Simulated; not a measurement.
Relaxation of CrH2 (multiplicity 5). Method: r2SCAN/def2-TZVP, unrestricted.

Input:
```yaml
crystal:
  periodic: [false, false, false]
  atoms:
    - { symbol: Cr, position_ang: [-0.0236, 0.0103, -0.2747] }
    - { symbol: H, position_ang: [1.6377, 0.0503, 0.1052] }
    - { symbol: H, position_ang: [-1.614, -0.0605, 0.1695] }
basis:
  gaussian: { orbitals: def2-TZVP }
hamiltonian:
  xc: r2scan
magnetization:
  spin_polarized: true
  initial_magnetization: 4
relax:
  f_tol: 0.004
  max_steps: 150
  escape_saddle: false
```

Output:

```
[...]
integrals: 0.01 GiB planned
517 factors; their error is unknown
mean field: 0.18 GiB planned
mean field evaluation 1: about -28442.3736 eV, gradient 5.1e1 eV
mean field evaluation 2: about -28342.6136 eV, gradient 1.5e2 eV
mean field evaluation 4: about -28450.5410 eV, gradient 6.3e0 eV
mean field evaluation 8: about -28450.7693 eV, gradient 1.1e0 eV
mean field evaluation 16: about -28450.9918 eV, gradient 1.2e-2 eV
mean field evaluation 32: about -28450.7745 eV, gradient 5.4e0 eV
mean field evaluation 64: about -28447.7375 eV, gradient 4.5e-3 eV
mean field evaluation 96: about -28449.6338 eV, gradient 9.5e0 eV
mean field evaluation 128: about -28447.7337 eV, gradient 1.9e0 eV
mean field -28450.99178099 eV, -1045.5546631767 hartree, gradient 1.5e-5 eV, S^2 6.284435; 12 other end points of the search recorded, 0 dependent functions left out
the calculation of the forces begins
reference -28450.99180152 eV, -1045.5546639309 hartree; 15, 11 occupied and 42, 46 virtual orbitals, 517 factors
relax step   1: F+E_penalty+E_count = -28450.99178099 eV  Δ(F+E_penalty+E_count) = +0.000e0 eV  max|allowed force component| = 1.543e0 eV/Å  Δτ_max = 0.0000 Å  (564 SCF iters, accepted)
these checks for a lower state are left out or cut short: starts, cluster_reference, orbital_swaps, neighbouring_geometries, increment
integrals: 0.01 GiB planned
517 factors; their error is unknown
mean field: 0.18 GiB planned
mean field evaluation 160: about -28451.2930 eV, gradient 8.2e-2 eV
mean field -28451.29301104 eV, -1045.5657331768 hartree, gradient 1.4e-5 eV, S^2 6.225232; 0 other end points of the search recorded, 0 dependent functions left out
the calculation of the forces begins
reference -28451.29303099 eV, -1045.5657339098 hartree; 15, 11 occupied and 42, 46 virtual orbitals, 517 factors
relax step   2: F+E_penalty+E_count = -28451.29301104 eV  Δ(F+E_penalty+E_count) = -3.012e-1 eV  max|allowed force component| = 7.450e-1 eV/Å  Δτ_max = 0.1949 Å  (46 SCF iters, accepted)
these checks for a lower state are left out or cut short: starts, cluster_reference, orbital_swaps, neighbouring_geometries, increment
integrals: 0.01 GiB planned
517 factors; their error is unknown
mean field: 0.18 GiB planned
mean field -28451.41530210 eV, -1045.5702272903 hartree, gradient 1.9e-5 eV, S^2 6.180334; 0 other end points of the search recorded, 0 dependent functions left out
the calculation of the forces begins
reference -28451.41532204 eV, -1045.5702280231 hartree; 15, 11 occupied and 42, 46 virtual orbitals, 517 factors
relax step   3: F+E_penalty+E_count = -28451.41530210 eV  Δ(F+E_penalty+E_count) = -1.223e-1 eV  max|allowed force component| = 6.476e-1 eV/Å  Δτ_max = 0.1712 Å  (43 SCF iters, accepted)
these checks for a lower state are left out or cut short: starts, cluster_reference, orbital_swaps, neighbouring_geometries, increment
integrals: 0.01 GiB planned
517 factors; their error is unknown
mean field: 0.18 GiB planned
mean field -28451.45622871 eV, -1045.5717313153 hartree, gradient 1.3e-5 eV, S^2 6.154871; 0 other end points of the search recorded, 0 dependent functions left out
the calculation of the forces begins
reference -28451.45624891 eV, -1045.5717320576 hartree; 15, 11 occupied and 42, 46 virtual orbitals, 517 factors
relax step   4: F+E_penalty+E_count = -28451.45622871 eV  Δ(F+E_penalty+E_count) = -4.093e-2 eV  max|allowed force component| = 2.304e-1 eV/Å  Δτ_max = 0.0513 Å  (37 SCF iters, accepted)
these checks for a lower state are left out or cut short: starts, cluster_reference, orbital_swaps, neighbouring_geometries, increment
integrals: 0.01 GiB planned
517 factors; their error is unknown
mean field: 0.18 GiB planned
mean field -28451.46138798 eV, -1045.5719209152 hartree, gradient 1.8e-5 eV, S^2 6.144405; 0 other end points of the search recorded, 0 dependent functions left out
the calculation of the forces begins
reference -28451.46140830 eV, -1045.5719216620 hartree; 15, 11 occupied and 42, 46 virtual orbitals, 517 factors
relax step   5: F+E_penalty+E_count = -28451.46138798 eV  Δ(F+E_penalty+E_count) = -5.159e-3 eV  max|allowed force component| = 2.247e-2 eV/Å  Δτ_max = 0.0251 Å  (38 SCF iters, accepted)
these checks for a lower state are left out or cut short: starts, cluster_reference, orbital_swaps, neighbouring_geometries, increment
integrals: 0.01 GiB planned
517 factors; their error is unknown
mean field: 0.18 GiB planned
mean field evaluation 192: about -28451.4614 eV, gradient 3.9e-2 eV
mean field -28451.46142289 eV, -1045.5719221978 hartree, gradient 1.8e-5 eV, S^2 6.143569; 0 other end points of the search recorded, 0 dependent functions left out
the calculation of the forces begins
reference -28451.46144322 eV, -1045.5719229450 hartree; 15, 11 occupied and 42, 46 virtual orbitals, 517 factors
relax step   6: F+E_penalty+E_count = -28451.46142289 eV  Δ(F+E_penalty+E_count) = -3.490e-5 eV  max|allowed force component| = 7.891e-4 eV/Å  Δτ_max = 0.0017 Å  (30 SCF iters, accepted)
integrals: 0.01 GiB planned
517 factors; their error is unknown
mean field: 0.18 GiB planned
mean field -28451.46142289 eV, -1045.5719221978 hartree, gradient 1.8e-5 eV, S^2 6.143569; 1 other end points of the search recorded, 0 dependent functions left out
the calculation of the forces begins
reference -28451.46144322 eV, -1045.5719229450 hartree; 15, 11 occupied and 42, 46 virtual orbitals, 517 factors
Total energy: -28451.46144322 eV, -1045.5719229450 hartree
Atom 0 at    -0.015089     0.024493    -0.620393 Å, force     0.000041    -0.000030     0.000789 eV/Å
Atom 1 at     1.358288     0.034004     0.279095 Å, force    -0.000109     0.000012    -0.000400 eV/Å
Atom 2 at    -1.343099    -0.058397     0.341297 Å, force     0.000068     0.000018    -0.000389 eV/Å
Dipole moment:    -0.016221     0.026242    -0.665604 e Å
```

Vibrations at the relaxed geometry, end of the output:

```
the calculation of the forces begins
reference -28451.46143352 eV, -1045.5719225887 hartree; 15, 11 occupied and 42, 46 virtual orbitals, 517 factors
these checks for a lower state are left out or cut short: stability, starts, cluster_reference, orbital_swaps, neighbouring_geometries, increment
integrals: 0.01 GiB planned
517 factors; their error is unknown
mean field: 0.18 GiB planned
mean field -28451.46141354 eV, -1045.5719218545 hartree, gradient 2.5e-6 eV, S^2 6.143214; 0 other end points of the search recorded, 0 dependent functions left out
the calculation of the forces begins
reference -28451.46143388 eV, -1045.5719226018 hartree; 15, 11 occupied and 42, 46 virtual orbitals, 517 factors
Total energy: -28451.46144484 eV, -1045.5719230045 hartree
Atom 0 at    -0.015089     0.024493    -0.620393 Å, force     0.000019    -0.000031     0.000779 eV/Å
Atom 1 at     1.358288     0.034004     0.279095 Å, force    -0.000101     0.000012    -0.000387 eV/Å
Atom 2 at    -1.343099    -0.058397     0.341297 Å, force     0.000082     0.000018    -0.000392 eV/Å
Dipole moment:    -0.016224     0.026242    -0.665604 e Å
Vibrations: 604.05 1671.35 1675.74 cm⁻¹, zero-point energy 0.244939 eV
```

Outcome: the intended bonds are there, in a shape that is bent, 111°; minimum. <S²> is 6.14 against 6.00 for a pure state. No other multiplicity that converged ends lower. Bonds are judged by distance (1.2 times the sum of covalent radii, 1.32 for bridging hydrogen, 1.5 where pieces are held stiffly; atoms across a flat four-ring of two O, N, S or halogen bridges, and doubly bridged s-block atoms, are not joined).
